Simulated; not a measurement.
Someone meant to run CCSD/STO-3G run with an electronic-structure code on C2H6NO, charge +1, singlet, at a GFN2-xTB geometry.

The program was given this input:
Input:
```yaml
crystal:
  periodic: [false, false, false]
  atoms:
    - {symbol: O, position: [0.31859723, 1.28234604, 0.05551789]}
    - {symbol: C, position_ang: [0.04598869, 0.03047976, -0.00554695]}
    - {symbol: N, position_ang: [0.97130854, -0.89086621, -0.03924743]}
    - {symbol: C, position_ang: [-1.38335363, -0.33003445, -0.02103909]}
    - {symbol: H, position_ang: [0.72828983, -1.87241852, -0.08436555]}
    - {symbol: H, position_ang: [-1.96037592, 0.45421182, -0.50831116]}
    - {symbol: H, position_ang: [-1.56360514, -1.28823039, -0.49966096]}
    - {symbol: H, position_ang: [-1.74648276, -0.38863017, 1.00821425]}
    - {symbol: H, position_ang: [1.96303337, -0.67815473, -0.01499862]}
    - {symbol: H, position_ang: [1.25539266, 1.54784533, 0.08922707]}
basis:
  gaussian:
    orbitals: STO-3G
total_charge: 1
magnetization: {spin_polarized: false}
correlation: {method: ccsd}
```

The log (banner, timings and long lists left out):

```
Error: invalid value for `crystal.atoms`: an atom of a molecule in open space has symbol and position_ang alone
```

### Question
What went wrong, and how is it mended?

### Answer
position was typed without its unit. The program stops before any SCF cycle: `Error: invalid value for 'crystal.atoms': an atom of a molecule in open space has symbol and position_ang alone`. Mend: position_ang.
```diff
   atoms:
-    - {symbol: O, position: [0.31859723, 1.28234604, 0.05551789]}
+    - {symbol: O, position_ang: [0.31859723, 1.28234604, 0.05551789]}
```
The mended run converges to -205.95213 Eh.
